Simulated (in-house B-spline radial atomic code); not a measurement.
# Ionising Ra⁹⁺ with different functionals

Computed with an all-electron radial atomic-structure program (B-spline basis): four-component Dirac-Coulomb Hamiltonian, Fermi nucleus of rms radius 5.7211 fm, spin-restricted, spherical fractional occupations for the functionals. The ionisation energy is the difference of two self-consistent energies, [Xe] 4f14 5d10 6s1 → [Xe] 4f14 5d10, without Breit or QED terms; ε is the level of the shell that loses the electron (mean over j).

Hybrids are left out here: with spherical fractional occupations of an open shell their exact exchange keeps a self-interaction that integer-occupation calculations don't have.

```csv
method,rung,ΔSCF (eV),-ε(6s) (eV)
LDA VWN5,LDA,143.50,136.13
relativistic LDA,LDA,143.19,135.84
LDA PW92,LDA,143.49,136.12
LDA exchange-only,LDA,141.85,134.46
PBE,GGA,142.89,135.46
PBEsol,GGA,142.85,135.48
BLYP,GGA,143.15,135.64
RPBE,GGA,142.68,135.20
PW91,GGA,143.07,135.61
BP86,GGA,142.80,135.52
AM05,GGA,142.83,135.50
OLYP,GGA,142.84,135.27
```

Task: How do they compare with the NIST value?

Result: NIST lists 140 eV ± 2.2 (tabulated theory, ground level to ground level). Errors run from +1.85 to +3.50 eV; all lie within about twice that uncertainty, so the table can't rank the methods.

Cost: 12 timed runs behind this took 1.8 to 2 s of wall time each (median 1.8 s), on one thread (processor not recorded).
